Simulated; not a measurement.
A set of 12 reactions (ligand exchange), with CCSD(T)/CBS values in kJ/mol:

```tsv
reaction	ΔE
`C#[C][Zr]([Cl])([Cl])[O]C` + HCl → `C#[C][Zr]([Cl])([Cl])[Cl]` + CH₃OH	-1.2
`BO[SiH](C)Br` + HCl → `C[SiH](Cl)Br` + `BO`	-4.0
`[NH2][Al]([SiH3])[CH2][SiH3]` + `[OH][GaH2]` → `[SiH3][O][GaH2]` + `[NH2][AlH][CH2][SiH3]`	-90.8
`[BH2][GeH2][SiH2][SiH3]` + `O[SiH2]F` → `[BH2][GeH2][O][SiH2]F` + `[SiH3][SiH3]`	-2.9
`[SH][GeH]([Cl])[Cl]` + CH₃OH → `C[O][GeH]([SH])[Cl]` + HCl	26.0
`[F][AlH][NH][SiH3]` + `N[SiH2]N` → `N[SiH2][NH][AlH][F]` + `N[SiH3]`	3.9
`[NH2][Mo]([NH2])(=[O])=[S]` + HCl → `[NH2][Mo](=[O])(=[S])[Cl]` + NH₃	-74.2
`[AlH2][NH][Si]1(Cl)CO1` + `[CH2]1[NH][AlH]1` → `[AlH2][N]1[CH2][AlH]1` + `N[Si]1(Cl)CO1`	-0.9
`C[Se][GaH][F]` + HI → `[F][GaH][I]` + `C[SeH]`	-22.3
`[NH2][Nb](=[O])([OH])[F]` + NH₃ → `[NH2][Nb]([NH2])(=[O])[F]` + H₂O	45.1
`[SiH3]C1B[SiH2][SiH2]1` + `C=CCN` → `C=CCN[SiH3]` + `B1C[SiH2][SiH2]1`	-33.2
`CC#[C][SnH3]` + `CCO` → `CC[O][SnH3]` + `C#CC`	0.4
```

Gas-phase electronic energies from the program, PBE0-D4/def2-TZVP geometries. CCSD(T)/CBS adds triple-zeta CCSD(T) − MP2 to the extrapolated MP2 energy (def2 sets, frozen cores). This one scheme is used for every species. Functionals use def2-TZVPP. B3LYP here is the variant with VWN-RPA as its local correlation; programs differ in this. Elements past krypton have def2 core potentials. For Br, Ga, Ge, I, Mo, Nb, Se, Sn, Zr outer-core shells are correlated without core-valence functions, which leaves a few kJ/mol of doubt a bond. Scalar relativity is left out up to krypton. Each species was taken in one conformer, which may not be the lowest.

Give the mean, mean absolute and largest difference (level minus CCSD(T)/CBS, kJ/mol) for: PBE-D4, PBE0-D4, B3LYP-D4, ωB97M-V, B2PLYP, PBE0, B3LYP, HF/def2-TZVPP, MP2/def2-TZVPP, CCSD(T)/def2-TZVPP, HF/def2-QZVPP, MP2/def2-QZVPP, HF/CBS(def2), CCSD/CBS(def2). (An estimate is asked.)

The calculation gave: 
| level | mean | mean absolute | largest |
| --- | --- | --- | --- |
| PBE-D4 | 4.0 | 6.4 | 27.2 |
| PBE0-D4 | 3.1 | 5.4 | 17.0 |
| B3LYP-D4 | -0.2 | 2.7 | -5.7 |
| ωB97M-V | 0.3 | 3.0 | 6.1 |
| B2PLYP | -1.7 | 3.9 | -9.1 |
| PBE0 | 2.5 | 6.2 | 16.5 |
| B3LYP | -1.0 | 4.1 | -12.4 |
| HF/def2-TZVPP | -5.5 | 12.4 | -38.5 |
| MP2/def2-TZVPP | -1.9 | 4.4 | -15.2 |
| CCSD(T)/def2-TZVPP | 1.2 | 2.9 | 9.2 |
| HF/def2-QZVPP | -6.3 | 12.8 | -40.8 |
| MP2/def2-QZVPP | -2.8 | 3.6 | -17.7 |
| HF/CBS(def2) | -6.3 | 12.8 | -41.2 |
| CCSD/CBS(def2) | -0.4 | 1.8 | -4.4 |

The largest T1 diagnostic in the set is 0.025, for `[NH2][Mo]([NH2])(=[O])=[S]` (customary mark 0.02).

CCSD(T)/CBS is a level of theory with its own doubt, and the functionals carry their triple-zeta basis error, so these figures describe this set and don't rank the functionals.

Wall times of runs on species here (2 to 15 atoms): PBE-D4/def2-TZVPP single point (43 runs), 0.25 to 8.5 s each on 2 to 4 threads, plus one NVIDIA H100 GPU for one of the runs; B97M-V/def2-TZVPP single point (33 runs), 0.55 to 33 s each on 2 to 4 threads; MP2/def2-QZVPP single point (32 runs), 3.7 to 49 s each on 2 to 4 threads, plus one NVIDIA H100 GPU for 3 of the runs; PBE0-D4/def2-TZVP vibrational analysis (33 runs), 0.8 s to 4.2 min each on 2 to 4 threads, plus one NVIDIA H100 GPU for 2 of the runs. They ran on various AMD EPYC, Arm Neoverse and Intel Xeon processors (where recorded). Some hosts and some GPUs were shared, so the times are rough. The program was a development build.
